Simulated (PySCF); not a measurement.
Computed data sheet: SnHEt3 (`[H][Sn]([CH2]C)([CH2]C)[CH2]C`)

SnHEt3, C6H16Sn.
Geometry (PBE0-D3(BJ)/def2-SVP, Å), atoms numbered from 1 in this order:
```
atom  x, y, z in Å
Sn1   -0.006   -0.006    0.355
H2     0.006   -0.038    2.085
C3     2.031    0.235   -0.349
C4     2.972   -0.871    0.111
H5     2.382    1.221   -0.004
H6     1.989    0.286   -1.449
H7     3.997   -0.722   -0.265
H8     3.035   -0.922    1.210
H9     2.642   -1.863   -0.240
C10   -1.227    1.658   -0.308
C11   -0.735    3.014    0.181
H12   -2.257    1.466    0.033
H13   -1.253    1.620   -1.410
H14   -1.379    3.837   -0.174
H15   -0.717    3.070    1.281
H16    0.286    3.232   -0.170
C17   -0.837   -1.874   -0.365
C18   -2.244   -2.154    0.146
H19   -0.142   -2.679   -0.072
H20   -0.817   -1.834   -1.467
H21   -2.637   -3.112   -0.233
H22   -2.277   -2.204    1.246
H23   -2.955   -1.370   -0.162
```

From PBE0-D3(BJ)/def2-SVP geometry optimisation, gas phase, def2 core potentials past Kr (PySCF):

- Point group: C3
- Rotational constants A, B, C: 1.439, 1.433, 0.784 GHz

**wB97X-D/def2-SVPD ground state and vertical TDDFT (core frozen in the response) (PySCF)**

- Dipole moment: 0.76 D
- HOMO energy: -9.00 eV
- LUMO energy: 1.97 eV
- HOMO–LUMO gap: 10.97 eV
- Lowest singlet excitation: 7.04 eV (176 nm, f = 0.121 summed over 2 states within 0.01 eV)
- Lowest triplet excitation (Tamm–Dancoff): 6.59 eV
- Static isotropic polarisability: 116.5 au

**PBE0/pcSseg-1 (def2-TZVP on Sn) ground state and GIAO shieldings (PySCF)**

- Lowest Mulliken atomic charge: -0.50 e on C3/C10/C17
- Highest Mulliken atomic charge: +0.49 e on Sn1
- 13C chemical shifts (computed TMS as zero) by class: 12.7 (C4/C11/C18), 4.3 (C3/C10/C17) ppm
- 1H chemical shifts (computed TMS as zero) by class: 4.38 (H2), 1.21 (H7/H8/H9/H14/H15/H16/H21/H22/H23), 0.72 (H5/H6/H12/H13/H19/H20) ppm
- Mayer bond orders between heavy atoms: Sn1–C3 0.96, Sn1–C10 0.96, Sn1–C17 0.96, C3–C4 1.04, C10–C11 1.04, C17–C18 1.04

Monoisotopic mass from the formula: 208.0274 u.

The rotational constants are those of an oblate symmetric top; the small spread among constants that symmetry makes equal is optimisation noise. In wavenumbers S1 is 56800 cm⁻¹ (1 eV = 8065.54 cm⁻¹). The principal polarisabilities are 99.3, 125.0 and 125.1 au; their mean is the isotropic value. In atomic units the dipole is 0.30 e·bohr (1 au = 2.5417 D). S1 lies 3.93 eV below the HOMO–LUMO gap. No computed singlet falls in the visible range (750 to 380 nm, 1.65 to 3.26 eV); S1 lies 3.78 eV above its blue end.

One conformer (not necessarily the lowest) at the PBE0-D3(BJ)/def2-SVP geometry, without solvent or vibrations. Atoms past krypton carry effective core potentials; spin–orbit coupling is left out. Atoms bound to Sn lack the heavy atom's spin–orbit term in their shielding, so their NMR values are less reliable. NMR classes are plain means over equivalent atoms (diastereotopic ones count apart unless rotation or inversion swaps them), as if these changed places fast; in this geometry the members of some classes differ.

Wall time of the runs with 23 atoms in the input: PBE0/pcSseg-1 Sn:def2-TZVP NMR shielding, 61 s; TDDFT wB97X-D/def2-SVPD, 2.2 min; PBE0-D3(BJ)/def2-SVP geometry optimisation, 2.6 min. They ran on one thread of Arm Neoverse V1. The times give a sense of scale, and aren't a controlled comparison. The hosts were shared with other jobs.
